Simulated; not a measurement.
Reactions of `B[BH][GeH3]`.

Gas-phase electronic energies from the program, PBE0-D4/def2-TZVP geometries. CCSD(T)/CBS adds triple-zeta CCSD(T) − MP2 to the extrapolated MP2 energy (def2 sets, frozen cores). This one scheme is used for every species. Functionals use def2-TZVPP. For Ga, Ge, Se outer-core shells are correlated without core-valence functions, which leaves a few kJ/mol of doubt a bond. Scalar relativity is left out up to krypton. One conformer a species, not always the lowest.

```
                                                                     reaction  PBE-D4 (kJ/mol)  PBE0-D4 (kJ/mol)  ωB97M-V (kJ/mol)
                 `B[BH][GeH3]` + `N[SiH](Cl)Cl` → `BBCl` + `N[SiH](Cl)[GeH3]`                6                 6                 9
             `B[BH][GeH3]` + `CO[CH2][GaH][OH]` → `BBCOC` + `[OH][GaH][GeH3]`              -53               -57               -59
                 `B[BH][GeH3]` + `COC#C[SiH3]` → `[SiH3]C#C[O][GeH3]` + `BBC`             -105              -110              -120
                                `B[BH][GeH3]` + CH₃NH₂ → `CN[BH][GeH3]` + BH₃             -128              -133              -143
                    `B[BH][GeH3]` + `CC[SiH2]F` → `CC[BH][GeH3]` + `B[SiH2]F`               41                38                38
`B[BH][GeH3]` + `N[SiH2][SiH2][SiH3]` → `[SiH3][SiH2][BH][GeH3]` + `B[SiH2]N`               52                49                45
                                    `B[BH][GeH3]` + H₂O → `O[BH][GeH3]` + BH₃             -105              -111              -125
            `B[BH][GeH3]` + `[SiH3]NB[SeH]` → `BBB[SeH]` + `[SiH3][NH][GeH3]`              106               105               105
                   `B[BH][GeH3]` + `C#C[SiH2]F` → `F[SiH2]C#[C][GeH3]` + `BB`                2                -3               -10
                           `B[BH][GeH3]` + `N=CBO` → `OB/C=[N]/[GeH3]` + `BB`               35                32                23
```

(1) Give the CCSD(T)/CBS values in the same order. (Estimate.)

Largest T1 diagnostic: 0.014, for `[SiH3][SiH2][BH][GeH3]`.

## Answers

(1) The calculation gave: 7, -51, -117, -145, 33, 40, -121, 103, -10, 24 kJ/mol.

Wall times of runs on species here (3 to 13 atoms): PBE-D4/def2-TZVPP single point (29 runs), 0.25 to 5.5 s each on 2 to 4 threads; B97M-V/def2-TZVPP single point (19 runs), 0.55 to 16 s each on 2 to 4 threads; PBE0-D4/def2-TZVP relaxation (29 runs), 0.8 s to 2.6 min each on 2 to 4 threads, plus one NVIDIA H100 GPU for one of the runs; PBE0-D4/def2-TZVP vibrational analysis (19 runs), 0.8 s to 9 min each on 2 to 4 threads, plus one NVIDIA H100 GPU for one of the runs. They ran on various AMD EPYC, Arm Neoverse and Intel Xeon processors (where recorded). Some hosts and some GPUs were shared with other jobs. The program was a development build.
